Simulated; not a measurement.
`CC1OC[Se]1` + H₂ → `C1OC[Se]1` + CH₄ at 298.15 K and 1 bar (hydrogenolysis of a C–C bond).

Calculated with an electronic-structure code (gas phase, PBE0-D4/def2-TZVP geometries, no zero-point term in ΔE). CBS: MP2 limit from def2 TZ/QZ plus the TZ coupled-cluster correction, frozen cores. This one scheme is used for every species. For Se outer-core shells are correlated without core-valence functions, which leaves a few kJ/mol of doubt a bond. Scalar relativity is left out up to krypton.

| species | CCSD(T)/CBS energy (Eh) | H − E (kJ/mol) | S (J/(mol·K)) |
| --- | --- | --- | --- |
| `CC1OC[Se]1` | -2593.60243 | 246.6 | 325.2 |
| H₂ | -1.17544 | 35.1 | 130.4 |
| `C1OC[Se]1` | -2554.33150 | 169.7 | 298.7 |
| CH₄ | -40.46206 | 127.4 | 186.2 |

H − E and S are ideal-gas, rigid-rotor, harmonic terms from PBE0-D4/def2-TZVP, for one conformer and one mirror image of each species. For small species the MP2-based limit differs from directly extrapolated CCSD(T) by up to some mEh (0.8 for H₂); such offsets cancel only in part. 1 Eh = 2625.50 kJ/mol, R = 8.31446 J/(mol·K).

**Question.** By hand: ΔE, ΔH, ΔS and ΔG.

**Answer.** ΔE = (-2554.33150) + (-40.46206) − (-2593.60243) − (-1.17544) = -0.01569 Eh = -41.2 kJ/mol. Δ(H − E) = 169.7 + 127.4 − 246.6 − 35.1 = 15.4, so ΔH = -25.8 kJ/mol. ΔS = 298.7 + 186.2 − 325.2 − 130.4 = 29.3 J/(mol·K). ΔG = -25.8 − 298.15 × (29.3)/1000 = -34.5 kJ/mol.

**Question.** By hand: the equilibrium constant, and the temperature at which ΔG would vanish if ΔH and ΔS stayed fixed.

**Answer.** log₁₀ K = −ΔG/(RT ln 10) = 6.0. ΔH and −TΔS have one sign here, so there is no such temperature.

TΔS isn't small against ΔH here. A doubt of 5 kJ/mol in ΔE shifts log₁₀ K by 0.9 here. Other conformers and mirror images would add mixing entropy, several J/(mol·K) or more a flexible species. Modes under 60 cm⁻¹, often nearly free rotors, make the harmonic entropy too high. These are equilibria of isolated gas molecules and say nothing of rates. Largest T1 diagnostic: 0.010 (customary marks: 0.02 for closed shells, 0.045 for open ones).

Wall times of runs on species here (2 to 11 atoms): PBE0-D4/def2-TZVP relaxation (4 runs), 0.15 to 32 s each; PBE0-D4/def2-TZVP vibrational analysis (4 runs), 0.15 to 93 s each. They ran on 2 to 4 threads of Arm Neoverse V2 (where recorded). Some hosts were shared with other jobs. The program was a development build.
